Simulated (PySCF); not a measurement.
W(OCMe2)(CO)5: computed shieldings and shifts

W(OCMe2)(CO)5, C8H6O6W, point group C1.

Geometry:
```tsv
atom	x (Å)	y (Å)	z (Å)
W1	0.525	-0.482	-1.360
O2	0.306	-0.355	0.874
C3	-0.355	0.288	1.683
C4	-0.200	0.013	3.141
C5	-1.322	1.337	1.241
H6	0.186	0.914	3.646
H7	-1.183	-0.202	3.591
H8	0.485	-0.828	3.305
H9	-2.175	0.843	0.747
H10	-0.852	1.978	0.480
H11	-1.697	1.945	2.073
C12	0.793	-0.694	-3.314
O13	0.947	-0.813	-4.451
C14	2.568	-0.690	-1.091
O15	3.702	-0.807	-0.993
C16	-1.485	-0.274	-1.711
O17	-2.601	-0.152	-1.956
C18	0.765	1.541	-1.613
O19	0.899	2.665	-1.808
C20	0.309	-2.536	-1.216
O21	0.200	-3.675	-1.195
```

GIAO calculations in PySCF on the PBE0-D3(BJ)/def2-SVP structure: isolated species, scalar relativity only through the core potential, equivalent atoms averaged; basis pcSseg-1 (def2-TZVP on W).

Task: Give the isotropic shieldings (ppm) with KT2, PBE0.

Result: 
| atoms | environment | KT2 | PBE0 |
| --- | --- | --- | --- |
| O2 | oxygen bonded to C, W | -179.2 | -212.7 |
| O13 | oxygen bonded to C | -86.9 | -97.9 |
| O15/O17/O19/O21 | oxygen bonded to C | -54.5 | -72.1 |
| C3 | carbon bonded to 2 C, O | -26.0 | -42.5 |
| C12 | carbon bonded to O, W | -19.8 | -41.0 |
| C14/C16/C18/C20 | carbon bonded to O, W | -6.0 | -27.4 |
| C4/C5 | carbon bonded to C, 3 H | 151.8 | 152.1 |
| H6/H7/H8/H9/H10/H11 | hydrogen on a carbon bonded to C | 28.87 | 28.92 |
| HOMO–LUMO gap (eV) | – | 2.48 | 4.15 |

Task: And the chemical shifts, against references computed in the same way?

Result: 
```csv
atoms,"nucleus, reference",KT2,PBE0
O2,"¹⁷O, H2O",509.9,547.3
O13,"¹⁷O, H2O",417.6,432.5
O15/O17/O19/O21,"¹⁷O, H2O",385.1,406.7
C3,"¹³C, TMS",209.2,226.9
C12,"¹³C, TMS",203.0,225.4
C14/C16/C18/C20,"¹³C, TMS",189.2,211.8
C4/C5,"¹³C, TMS",31.4,32.3
H6/H7/H8/H9/H10/H11,"¹H, TMS",2.31,2.35
```

Task: Which part of the shielding of O2 depends on the functional?

Result: Diamagnetic: KT2 404, PBE0 404 ppm; paramagnetic: KT2 -583, PBE0 -616 ppm. The diamagnetic part, set mainly by inner electrons, hardly moves; the paramagnetic part goes with low-lying magnetically allowed excitations and carries the spread.

W is described by an effective core potential, so it has no shielding of its own here; spin–orbit effects on the atoms bonded to it, which can be large, are absent, and the values of these neighbours are rough. Unscaled 17O shifts of doubly bonded oxygen tend to come out too high, by tens of ppm or more. Experimental scales use liquid or dissolved standards, which lie at an offset from isolated H2O (liquid H2O: subtract about 36 ppm).

Wall-clock times with 21 atoms in the input: KT2/pcSseg-1 W:def2-TZVP NMR shielding, 73 s; PBE0/pcSseg-1 W:def2-TZVP NMR shielding, 90 s. They ran on 2 threads of Intel Xeon Platinum 8488C. Each time covers all that its run computed. The hosts were shared with other jobs, which can slow a run.
